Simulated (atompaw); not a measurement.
# Varying the PAW (atompaw) potential for polonium

Base potential:

- Element: Po
- Generator: atompaw 4.2.0.5
- Type: PAW
- Functional: PBE
- Relativity: non-relativistic
- Frozen core: [Xe] 4f14 5d10
- Valence charge: 6
- Reference configuration: 6s2 6p4
- Partial waves: 6s (bound): rc 2.15 bohr; 6s channel at 3 Ry: rc 1.90 bohr; 6p (bound): rc 2.15 bohr; 6p channel at 0.3 Ry: rc 2.15 bohr
- Local potential: vpsmatchnc scheme with l = 2 at 0 Ry, radius 1.85 bohr
- Core correction: smooth core density matched at 2.10 bohr
- Augmentation charge: sinc compensation charge, radius 2.10 bohr; PAW radius 2.15 bohr; waves and projectors: custom polynom vanderbiltortho

Cutoffs, loose and tight: the cutoffs (Ry, on a coarse ladder) from which the occupation-weighted sum of valence levels, in a spherical-Bessel basis at the reference potential, stays within 10 and 1 mRy of its value at 400 Ry. They see the waves, projectors and local potential, not the compensation charge or the core. A dash means not determined.

A true bound ghost makes a file unfit for plane-wave use even where its test errors are small: the radial tests pick states by their node count and pass the ghost by.

| change | outcome | cutoff, loose | cutoff, tight | bound ghosts |
| --- | --- | --- | --- | --- |
| base | generated | 15 Ry | 30 Ry | p, s |
| augmentation sinc compensation charge, radius 1.34 bohr; PAW radius 2.15 bohr; waves and projectors: custom polynom vanderbiltortho | generated | 15 Ry | 30 Ry | p, s |
| core correction smooth core density matched at 1.30 bohr | generated | 15 Ry | 30 Ry | p, s |
| wave 6p channel at 0.3 Ry: rc 2.15 bohr becomes 6p channel at 0.15 Ry: rc 2.15 bohr | generated | 15 Ry | 25 Ry | p, s |
| wave 6s channel at 3 Ry: rc 1.90 bohr becomes 6s channel at 3 Ry: rc 1.58 bohr | failed: atompaw: The overlap operator has at least one negative eigenvalue! | – | – | – |
| augmentation sinc compensation charge, radius 2.10 bohr; PAW radius 2.15 bohr; waves and projectors: custom rrkj vanderbiltortho | failed: atompaw: The overlap operator has at least one negative eigenvalue! | – | – | – |
| local potential vpsmatchnc scheme with l = 2 at 0 Ry, radius 0.90 bohr | generated | 15 Ry | 25 Ry | s, p, d |
| wave 6s (bound): rc 2.15 bohr becomes 6s (bound): rc 1.68 bohr | failed: atompaw: The overlap operator has at least one negative eigenvalue! | – | – | – |
| all radii scaled by about 1.11 (s 2.38, p 2.38 bohr); local potential vpsmatchnc scheme with l = 2 at 0 Ry, radius 2.04 bohr; augmentation sinc compensation charge, radius 2.32 bohr; PAW radius 2.38 bohr; waves and projectors: custom polynom vanderbiltortho; core correction smooth core density matched at 2.32 bohr | failed: atompaw: The overlap operator has at least one negative eigenvalue! | – | – | – |

(1) What comes out with this change to the base: scalar-relativistic?

(2) What comes out with this change to the base: local potential bessel scheme, radius 1.85 bohr?

Answers

(1) outcome: generated; cutoff, loose: 15 Ry; cutoff, tight: 25 Ry; bound ghosts: s, p.

(2) outcome: generated; cutoff, loose: 12 Ry; cutoff, tight: 25 Ry; bound ghosts: p, d.

Timing: 11 timed runs behind this (4 unconverged or failed) lasted 0.43 to 9.2 s of wall time each (median 0.72 s), on one thread (processor not recorded).
